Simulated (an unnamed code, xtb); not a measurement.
Gas-phase reaction R1 + R2 → P1, each structure at its B3LYP-D3(BJ)/def2-TZVP stationary point, reached from a drawn start (curvature not checked).
R1: BrH3Si (SMILES [SiH3]Br), charge 0, multiplicity 1.
P1, BrH6NSi (SMILES Br.N[SiH3]) (charge 0, multiplicity 1):
```xyz
9

Si     1.01122     0.50317     0.32118
Br    -3.05899    -0.11707     0.55292
H      2.43160     0.41432    -0.09784
H      0.52820     1.88130     0.10583
H      0.89830     0.10335     1.73764
N     -0.05270    -0.55543    -0.59083
H     -0.16003    -0.35370    -1.57738
H      0.08699    -1.55174    -0.47556
H     -1.68449    -0.32429     0.02414
```
R2: NH3 (SMILES N), charge 0, multiplicity 1.

P less R. No zero-point or thermal terms; no spin–orbit coupling. One arrangement of each flexible species, with no search for the lowest. No counterpoise correction.

Frozen-core correlation throughout. In cc and def2 sets filled d and f shells under p-block atoms count as core. CBS(a, b) extrapolates the correlation energy as X⁻³ and adds the Hartree–Fock energy of set b.

Codes used: unnamed code (Gaussian orbitals); xtb for the GFN methods. No computed number here is a measurement.

The comparison value is 26.6 kJ/mol (CCSD(T)/CBS(def2-TZVPPD, def2-QZVPPD)). It is a level with limits of its own, not the exact answer.

### Question
Order these levels by how close they come to the comparison value for the reaction energy, closest first: BHLYP/def2-TZVPPD, HF/def2-QZVPPD, HF/def2-SVPD, GFN1-xTB, PBE0/def2-TZVPPD. Give each level's value less the comparison value.

### Answer
PBE0/def2-TZVPPD (-0.6 kJ/mol), BHLYP/def2-TZVPPD (3.4 kJ/mol), HF/def2-SVPD (17.8 kJ/mol), HF/def2-QZVPPD (23.0 kJ/mol), GFN1-xTB (62.0 kJ/mol)

The unnamed code is a quantum-chemistry and plane-wave program.
